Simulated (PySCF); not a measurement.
**Assigning NMR signals**

Structure with atom numbers: `[F:1][CH2:2][O:3][c:4]1[cH:5][cH:6][cH:7][cH:8][cH:9]1`. Hydrogens are named by the atom that carries them.

All values are calculated (PySCF): shieldings: GIAO PBE0/pcSseg-1, structure optimised with GFN2-xTB. One computed conformer, non-relativistic Hamiltonian, no solvent, rapidly exchanging positions averaged.

Referencing at the same level of theory: TMS for 13C (186.93 ppm), 1H (31.72 ppm).

Problem. Assign these signals to the numbered atoms. 13C{1H} NMR (computed): δ 164.6 (C), 135.2 (CH), 128.1 (CH), 120.8 (CH), 103.4 (CH2).

Solution. 
164.6 → C4, aromatic carbon bearing oxygen: σ withdrawal by the attached heteroatom moves it downfield of the ring CH carbons
135.2 → C6/C8, aromatic CH: the aromatic region
128.1 → C7, aromatic CH
120.8 → C5/C9, aromatic CH
103.4 → C2, sp3 CH2 bonded to F and O: 2 electronegative neighbours deshield it

Problem. Assign these signals to the numbered atoms. 1H NMR (600 MHz, computed): δ 7.66 (m, 2H), 7.37 (d, 2H), 7.35 (t, 1H), 6.06 (m, 2H).

Solution. 
| δ (ppm) | atoms | environment | reason |
| --- | --- | --- | --- |
| 7.66 | H(C6)/H(C8) | hydrogen on an aromatic CH | ring-current deshielding |
| 7.37 | H(C5)/H(C9) | hydrogen on an aromatic CH | – |
| 7.35 | H(C7) | hydrogen on an aromatic CH | – |
| 6.06 | H(C2) | hydrogen on an sp3 CH2 bonded to F and O | its carbon carries F and O, hence the downfield position |

H(C5)/H(C9) and H(C7) lie closer than the usual error of such a calculation, so a measured spectrum could show them in the other order.

Splittings by 19F in the carbon and heteronuclear signals aren't shown, as no couplings were computed. Shifts are as computed. Against solution values, carbons near 30 ppm lie about +3 ppm off and those near 130 ppm about +5 ppm. Of 1211 compounds with measured shifts, 218 miss one by over three times the rms of a fit or turn the order of signals round; such compounds aren't used in these exercises. No couplings were computed; multiplicities are counted from neighbouring protons, with m where these are inequivalent, close in shift, in a saturated or five-membered ring or joined by F or P, and br s for small geminal =CH2 splittings.

The PBE0/pcSseg-1 NMR shielding run behind this (16 atoms in its input) took 21 s (wall time) on one thread (processor not recorded).
